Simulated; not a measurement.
The gradient vanishes at this geometry of Be2O2.

```xyz
4

Be     0.1040    -0.1802     1.1130
O      0.8734     0.0581    -0.2736
Be    -0.4904     0.8494    -0.5659
O     -0.4870    -0.7273    -0.2736
```
Charge 0, spin multiplicity 1.

Question: Is this stationary point a minimum or a saddle point for PBE/def2-TZVP, restricted as run? Give the evidence from the Hessian.

Answer: Minimum. Vibrational wavenumbers (cm⁻¹): 312, 396, 397, 714, 749, 991. Another start of this set ends 529.2 kJ/mol lower at this level ([Be]1[O][Be][O]1; D2h). The multiplicity was held at 1; other spin states were not compared, and one may lie lower.
